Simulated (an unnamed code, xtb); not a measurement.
**Isomers of C4H3F3O2 in order of energy**

3 gas-phase structures of C4H3F3O2, from a drawn sample of its isomers (lower ones may exist). Each was relaxed with GFN2-xTB:

A. `O=C[C@@H]1O[C@@H]1C(F)(F)F`, a singlet
B. `O=C[C@@]1(C(F)(F)F)CO1`, a singlet
C. `O=C[C@@H]1O[C@H]1C(F)(F)F`, a singlet

Task: Make a reasoned guess at their ranking by r2SCAN-D4/def2-SVP single-point energy.

Result: Calculated order at r2SCAN-D4/def2-SVP: C (0.0), B (7.5), A (9.0) kJ/mol. Less than 1 kcal/mol parts B and A, so the order within that pair means little.

Energies above the lowest of each column, in kJ/mol; the last columns are at PBE0-D3(BJ)/def2-SVP geometries:

| structure | GFN2-xTB | HF/STO-3G | r2SCAN-D4/def2-SVP | PBE0-D3(BJ)/def2-SVP | CCSD(T)/def2-SVP + ΔMP2/def2-TZVPP |
| --- | --- | --- | --- | --- | --- |
| C | 0.0 | 0.0 | 0.0 | 0.0 | 0.0 |
| B | 8.6 | 4.4 | 7.5 | 8.4 | 9.3 |
| A | 2.1 | 4.5 | 9.0 | 7.1 | 8.0 |

Every level run on C puts it lowest or level with the lowest. CCSD(T)/def2-SVP + ΔMP2/def2-TZVPP orders those it was run on as C (0.0), A (8.0), B (9.3) kJ/mol. Less than 1 kcal/mol parts A and B, so the order within that pair means little. Flexible structures stand in one conformer each, not always the lowest. ΔMP2 is the change of the MP2 energy from the smaller to the larger basis.

Programs: unnamed code, xtb 6.7.1.

Wall time of the runs with 12 atoms in the input: unnamed code (15 runs), 0.3 to 82 s each. They ran on 2 threads of Intel Xeon Platinum 8488C (Sapphire Rapids). The hosts were shared, and the unnamed code was a development build.
